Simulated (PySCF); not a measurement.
Computed with PySCF with PBE-D3(BJ)/def2-TZVP // B3LYP-D3(BJ)/def2-SVP. Gas-phase values, no solvent. One relaxed conformer stands for a flexible species; it need not be the lowest. 

Reference species: [Al(H)3(O(CH3)2)] (neutral, multiplicity 1).

```yaml
HOMO: -6.11 eV
LUMO: -0.72 eV
HOMO–LUMO gap: 5.39 eV
```

Changed species: [Al(H)3(pyridine)] (adduct with pyridine; the reference has adduct with O(CH3)2).

Question: Predict the effect on the HOMO, LUMO and HOMO–LUMO gap.

Answer: the HOMO increases by 0.23 eV, to -5.88 eV; the LUMO drops by 2.34 eV, to -3.06 eV; the HOMO–LUMO gap falls by 2.57 eV, to 2.82 eV.
